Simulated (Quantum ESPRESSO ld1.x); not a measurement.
The numbers below are computed, except where a source is named.
Np XVI, configuration [Xe] 4f14 5d10 (the NIST ground configuration). Level of theory: Dirac Kohn-Sham, LDA (Slater exchange, Perdew-Zunger correlation), spin-unpolarised, spherical densities, point nucleus (ld1.x of Quantum ESPRESSO 7.5).

Normalised radial functions P(r) = r R(r) (large component), r in bohr:

```
   r/bohr * 5p3/2 (the largest magnitude, 1.36, reaches the edge; | marks zero)
 0.001589                             *
 0.002069                             *
 0.002716                             *
 0.003565                             |*
 0.004642                             |*
 0.006093                             | *
 0.007998                             | *
   0.0105                             |  *
  0.01367                             |    *
  0.01794                             |     *
  0.02355                             |       *
  0.03067                             |       *
  0.04025                             |      *
  0.05283                             |  *
   0.0688                          *  |
   0.0903                    *        |
   0.1185                  *          |
   0.1543                        *    |
   0.2026                             |      *
   0.2659                             |               *
   0.3462                             |          *
   0.4545                     *       |
   0.5965    *                        |
   0.7768  *                          |
     1.02            *                |
    1.338                       *     |
    1.743                            *|
    2.287                             *
```

5p3/2: eigenvalue -448.77 eV, 3 radial nodes at r = 0.0616, 0.174, 0.410 bohr, <r> = 0.741 bohr, 90 % of the charge inside 1.05 bohr.

The calculation behind this took 1.6 s on one thread (processor not recorded).
